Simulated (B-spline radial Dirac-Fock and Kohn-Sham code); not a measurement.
Electron momentum distribution of Rn²⁺: Compton profiles

System: radon as Rn²⁺, [Xe] 4f14 5d10 6s2 6p4.

Method: the impulse approximation on configuration-average Dirac-Fock orbitals. Computed with a radial atomic solver. pz is in atomic units of momentum; subshell profiles are per electron, for a selection of subshells; open shells are spread over both j values by their weights.

```
 pz   J total   J 2p1/2   J 4f7/2   J 5p1/2   J 6p3/2
  0     10.18    0.0142    0.0550     0.187     0.553
0.1     10.14    0.0142    0.0550     0.187     0.552
0.2     10.02    0.0142    0.0550     0.187     0.549
0.3     9.811    0.0142    0.0550     0.187     0.537
0.4     9.516    0.0142    0.0550     0.187     0.510
0.5     9.144    0.0142    0.0550     0.186     0.467
0.6     8.721    0.0142    0.0550     0.185     0.408
0.8     7.847    0.0142    0.0550     0.183     0.272
  1     7.103    0.0142    0.0550     0.178     0.154
1.2     6.552    0.0142    0.0550     0.170    0.0770
1.4     6.146    0.0142    0.0550     0.159    0.0390
1.6     5.807    0.0142    0.0550     0.146    0.0249
1.8     5.482    0.0142    0.0550     0.131    0.0216
  2     5.151    0.0142    0.0550     0.115    0.0214
2.5     4.329    0.0142    0.0549    0.0757    0.0181
  3     3.646    0.0142    0.0545    0.0443    0.0109
  4     2.838    0.0142    0.0527    0.0154   0.00267
  5     2.406    0.0142    0.0488    0.0116   0.00164
  7     1.705    0.0141    0.0364   0.00862   0.00109
 10    0.9805    0.0139    0.0182   0.00181  0.000195
 15    0.4835    0.0131   0.00440   0.00101  0.000127
 20    0.2741    0.0116   0.00102  0.000433  3.84e-05
 30    0.1083   0.00763  6.78e-05  6.44e-05  1.01e-05
 40   0.05132   0.00436  6.59e-06  5.79e-05  7.76e-06
 60   0.01665   0.00126    < 1e-6  2.17e-05  1.89e-06
100  0.003742  0.000146    < 1e-6  2.38e-06    < 1e-6
```

J(0) = 10.18. The 6p3/2 subshell gives the largest part, 14 %.

Mean momentum ⟨p⟩ by subshell (a.u.): 1s1/2 98.3, 2s1/2 35.0, 2p1/2 45.7, 2p3/2 38.2, 3s1/2 17.5, 3p1/2 20.9, 3p3/2 18.6, 3d3/2 22.4, 3d5/2 21.7, 4s1/2 9.24, 4p1/2 10.4, 4p3/2 9.46, 4d3/2 10.6, 4d5/2 10.3, 4f5/2 11.0, 4f7/2 10.9, 5s1/2 4.31, 5p1/2 4.60, 5p3/2 4.16, 5d3/2 4.06, 5d5/2 3.92, 6s1/2 1.65, 6p1/2 1.66, 6p3/2 1.47.
